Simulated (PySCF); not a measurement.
Isomers of C4H12NPSi2, one GFN2-xTB conformer each. Single-point energies are computed at PBE0/pcSseg-1 (PySCF, gas phase, no added dispersion term), electronic only.

**Question.** Rank them by PBE0/pcSseg-1 energy, lowest first (kcal/mol).
A. `[NH2:1][Si@@H:2]([PH2:3])[C@H:4]1[CH2:5][CH:6]=[CH:7][SiH2:8]1` with H–N1–Si2–P3 -173° and 46°, N1–Si2–P3–H -85° and -178°, N1–Si2–C4–C5 -67°, Si2–C4–C5–C6 140°, C4–C5–C6–C7 -9°, C6–C7–Si8–C4 6°, Si2–C4–Si8–C7 -135°
B. `[CH2:1]=[CH:2]/[CH:3]=[CH:4]\[N:5]([SiH3:6])[SiH2:7][PH2:8]` with C1–C2–C3–C4 -176°, C3–C4–N5–Si6 -131°, C4–N5–Si7–P8 12°, N5–Si7–P8–H 162° and 70°
C. `[NH2:1][Si@@H:2]([PH2:3])[C@@H:4]1[CH2:5][CH:6]=[CH:7][SiH2:8]1` with H–N1–Si2–P3 178° and 40°, N1–Si2–P3–H 148° and 55°, N1–Si2–C4–C5 -61°, Si2–C4–C5–C6 -140°, C4–C5–C6–C7 9°, C6–C7–Si8–C4 -6°, Si2–C4–Si8–C7 137°
D. `[CH3:1][C:2]#[C:3][CH2:4][SiH2:5][NH:6][SiH2:7][PH2:8]` with C3–C4–Si5–N6 48°, C4–Si5–N6–Si7 180°, Si5–N6–Si7–P8 -177°, N6–Si7–P8–H 81° and 174°

**Answer.** A (0.0), C (0.6), D (21.9), B (27.4).

As drawn, the lowest has an N–H bond and an Si–C bond, which the highest lacks. Neighbours under 2.5 kcal/mol apart (N[Si@@H](P)[C@H]1CC=C[SiH2]1 and N[Si@@H](P)[C@@H]1CC=C[SiH2]1) can change places with a better method, another conformer or zero-point energy. N[Si@@H](P)[C@H]1CC=C[SiH2]1 and N[Si@@H](P)[C@@H]1CC=C[SiH2]1 are stereoisomers, 0.6 kcal/mol apart in the conformers taken. GFN2-xTB itself gives, in the same order: 16.9, 17.8, 10.2, 0.0. GFN2-xTB puts C=C/C=C\N([SiH3])[SiH2]P lowest instead; measured from each level's own lowest isomer, the values differ by up to 27.4 kcal/mol (C=C/C=C\N([SiH3])[SiH2]P: 0.0 against 27.4).

**Question.** Which frontier levels, dipoles and rotational constants go with these structures?

**Answer.** 
```csv
SMILES,"HOMO (eV, PBE0/pcSseg-1)",LUMO (eV),dipole (D),"A, B, C (MHz)"
N[Si@@H](P)[C@H]1CC=C[SiH2]1,-7.15,0.00,0.84,"2165, 721.0, 627.4"
N[Si@@H](P)[C@@H]1CC=C[SiH2]1,-7.18,-0.02,2.07,"1795, 746.5, 706.3"
CC#CC[SiH2]N[SiH2]P,-7.04,0.01,0.55,"1349, 579.4, 429.1"
C=C/C=C\N([SiH3])[SiH2]P,-6.17,-0.78,1.12,"1457, 884.7, 636.8"
```

**Question.** As an exercise, what shares would exp(−E/RT) give at 500 K from these electronic energies alone (no entropy, no degeneracies)?

**Answer.** RT = 0.994 kcal/mol: N[Si@@H](P)[C@H]1CC=C[SiH2]1 64.4 %, N[Si@@H](P)[C@@H]1CC=C[SiH2]1 35.6 %, CC#CC[SiH2]N[SiH2]P under 0.1 %, C=C/C=C\N([SiH3])[SiH2]P under 0.1 %.

Timing: 4 timed runs behind this (PBE0/pcSseg-1 NMR shielding; inputs of 20 atoms) took 41 to 83 s of wall time each, on one thread of Arm Neoverse N1 or Arm Neoverse V1. The hosts were shared, so the times are rough.
